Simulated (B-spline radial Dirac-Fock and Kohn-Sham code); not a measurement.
**Core-level shifts of berkelium with charge state**

Level of theory: Dirac-Fock energy differences between relaxed states, corrected for Breit and QED terms; a radial B-spline solver. Each ion is free and in its tabulated ground configuration. The model has no electron correlation.

Reference: Bk⁵⁷⁺, [Kr] 4d4, with L1 28473.2 eV, M2 9254.1 eV, M4 7457.0 eV, M5 7222.6 eV, N1 4471.3 eV. Shifts from it, in eV (a dash: the subshell is empty, belongs to an open shell averaged over j, or its hole state is left out as unreliable):

```
  ion      configuration      L1      M2      M4      M5      N1
Bk⁵⁸⁺           [Kr] 4d3  +113.4  +102.5  +102.4  +101.7   +80.9
Bk⁵⁹⁺           [Kr] 4d2  +227.9  +205.9  +205.8  +204.3  +162.4
Bk⁶⁰⁺           [Kr] 4d1       ?       ?       ?       ?       ?
Bk⁶¹⁺  [Ar] 3d10 4s2 4p6  +460.4  +415.5  +415.2  +412.2  +326.9
Bk⁶²⁺  [Ar] 3d10 4s2 4p5  +578.5  +519.4  +520.4  +516.7  +404.6
Bk⁶³⁺  [Ar] 3d10 4s2 4p4  +697.6  +624.1  +626.3  +621.8  +482.7
Bk⁶⁴⁺  [Ar] 3d10 4s2 4p3  +817.6       –  +732.9  +727.7  +561.2
Bk⁶⁵⁺  [Ar] 3d10 4s2 4p2  +938.5  +835.3  +840.3  +834.3  +640.2
```

Q: Give the missing shifts for Bk⁶⁰⁺.

A: L1 +343.6, M2 +310.2, M4 +310.0, M5 +307.8, N1 +244.4 (eV).

Values without a named source are computed, but for edge energies of neutral atoms, which are taken from tables.
